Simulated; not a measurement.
Consider the ligand exchange at the Sn–O bond: `C[S][Sn][OH]` + H–F → `C[S][Sn][F]` + H₂O.

Program: an electronic-structure code. Geometries: PBE0-D4/def2-TZVP. ΔE: electronic, gas phase. CBS: MP2 limit from def2 TZ/QZ plus the TZ coupled-cluster correction, frozen cores. This one scheme is used for every species. DFT in def2-TZVPP. HSE06 is defined as in plane-wave codes. Elements past krypton have def2 core potentials. For Sn outer-core shells are correlated without core-valence functions, which leaves a few kJ/mol of doubt a bond. One conformer a species, not always the lowest.

```json
{"level": "BLYP-D4", "ΔE (kcal/mol)": "-11.8", "difference from CCSD(T)/CBS": "-1.6"}
{"level": "r2SCANh-D4", "ΔE (kcal/mol)": "-11.6", "difference from CCSD(T)/CBS": "-1.4"}
{"level": "HSE06-D4", "ΔE (kcal/mol)": "-10.9", "difference from CCSD(T)/CBS": "-0.7"}
{"level": "ωB97X-V", "ΔE (kcal/mol)": "-11.7", "difference from CCSD(T)/CBS": "-1.5"}
{"level": "B2PLYP", "ΔE (kcal/mol)": "-11.3", "difference from CCSD(T)/CBS": "-1.1"}
{"level": "revPBE", "ΔE (kcal/mol)": "-12.2", "difference from CCSD(T)/CBS": "-2.0"}
{"level": "BHLYP", "ΔE (kcal/mol)": "-12.6", "difference from CCSD(T)/CBS": "-2.4"}
{"level": "HF/def2-SVP", "ΔE (kcal/mol)": "-14.1", "difference from CCSD(T)/CBS": "-3.9"}
{"level": "SCS-MP2/def2-QZVPP", "ΔE (kcal/mol)": "-10.0", "difference from CCSD(T)/CBS": "0.2"}
{"level": "HF/CBS(def2)", "ΔE (kcal/mol)": "-13.2", "difference from CCSD(T)/CBS": "-3.0"}
{"level": "CCSD(T)/CBS", "ΔE (kcal/mol)": "-10.2", "difference from CCSD(T)/CBS": "0"}
```

**Question.** What do rigid-rotor, harmonic-oscillator terms from PBE0-D4/def2-TZVP frequencies (298.15 K, 1 bar) make of the CCSD(T)/CBS value? (Estimate.)

**Answer.** The calculation gave: ΔZPE = +0.6 kcal/mol, ΔH = -9.7 kcal/mol, ΔS = 8 J/(mol·K), ΔG = -10.2 kcal/mol.

Largest T1 diagnostic among the species: 0.016.

At CCSD(T), def2-SVP lies −1.5 kcal/mol from the extrapolated value and def2-TZVPP +0.9 kcal/mol. The D4 term adds +1.0 kcal/mol with B3LYP and +0.5 kcal/mol with PBE0; it sums over pairs of atoms, weighted by their polarisabilities, and B3LYP, whose exchange is more repulsive, gets the larger term. In def2-TZVPP, CCSD(T) changes the Hartree–Fock value by +3.3 kcal/mol (the triples alone add +0.4 kcal/mol) and MP2 changes it by +4.1 kcal/mol.

B3LYP here is the variant with VWN-RPA as its local correlation; programs differ in this.

CCSD(T)/CBS has its own doubt, a few kJ/mol and more with outer-core shells, so smaller differences from it don't rank the levels.

Wall-clock times of runs on species here (2 to 8 atoms): BLYP-D4/def2-TZVPP single point (4 runs), 0.15 to 2.7 s each on 2 to 4 threads; PBE0-D4/def2-TZVPP single point (4 runs), 0.15 to 3.9 s each on 2 to 4 threads; r2SCANh-D4/def2-TZVPP single point (4 runs), 0.4 to 7 s each on 2 to 4 threads; HSE06-D4/def2-TZVPP single point, 4.2 s on 2 threads; MP2/def2-QZVPP single point (2 runs), 14 to 21 s each on 2 to 4 threads; PBE0-D4/def2-TZVP vibrational analysis (4 runs), 0.8 s to 2.3 min each on 2 to 4 threads. The processor was Intel Xeon Platinum 8259CL (where recorded). Some hosts were shared with other jobs. The program was a development build.
